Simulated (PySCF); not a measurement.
Cl4Ti, triplet, geometry from GFN2-xTB (such geometries of metal compounds can be far from the true shape) (the triplet is an excited state; the ground state of TiCl4 is a closed-shell singlet); PySCF with CAMB3LYP/STO-3G.

This input is right and runs as meant.

Input for PySCF:
```python
from pyscf import gto, scf, dft

mol = gto.M(
    atom='''
Ti    0.000257    0.010432    0.019913
Cl    1.751671   -0.538335   -1.189234
Cl    0.629398    0.500350    2.068059
Cl   -0.974594    1.757651   -0.889601
Cl   -1.403858   -1.678843    0.092103
''',
    basis='sto-3g',
    charge=0,
    spin=2,
    verbose=5,
)

mf = dft.UKS(mol)
mf.xc = 'camb3lyp'
mf.kernel()
```

It converges to -2661.59848 Eh.

Edit:
```diff
     atom='''
-Ti    0.000257    0.010432    0.019913
-Cl    1.751671   -0.538335   -1.189234
-Cl    0.629398    0.500350    2.068059
-Cl   -0.974594    1.757651   -0.889601
-Cl   -1.403858   -1.678843    0.092103
+Ti    0.00048509    0.01971323    0.03763008
+Cl    3.31017775   -1.01730577   -2.24732614
+Cl    1.18938990    0.94552356    3.90806451
+Cl   -1.84171587    3.32147975   -1.68110140
+Cl   -2.65290708   -3.17255370    0.17404992
 ''',
```

Task: What does the program do after this edit?

Result: Coordinates in bohr were typed where the program reads ångström. The run doesn't converge: `SCF not converged.`.

Edit:
```diff
     spin=2,
+    max_memory=4,
 )
```

Task: What happens when this is run?

Result: max_memory was typed in GB, but PySCF reads MB. The program accepts it and gives the same energy as the correct input, -2661.59848 Eh, so here the slip does no harm.

Edit:
```diff
     atom='''
-Ti    0.000257    0.010432    0.019913
-Cl    1.751671   -0.538335   -1.189234
-Cl    0.629398    0.500350    2.068059
-Cl   -0.974594    1.757651   -0.889601
-Cl   -1.403858   -1.678843    0.092103
+Ti    0.00025670    0.01043179    0.01991298
+Cl    1.75167063   -0.53833503   -1.18923378
+Cl    0.62939803    0.50034952    2.06805868
+Cl   -0.97459407    1.75765139   -0.88960055
+Cl   -0.21036050   -0.24295945    0.03074152
 ''',
```

Task: What does the program do after this edit?

Result: Atom 5 was placed far too close to atom 1. The run ends without an error, but with the wrong result: -2551.58382 Eh against -2661.59848 Eh for the correct input (110.01 Eh). Signs: nuclear repulsion 1195.34 Eh in place of 615.86 Eh.
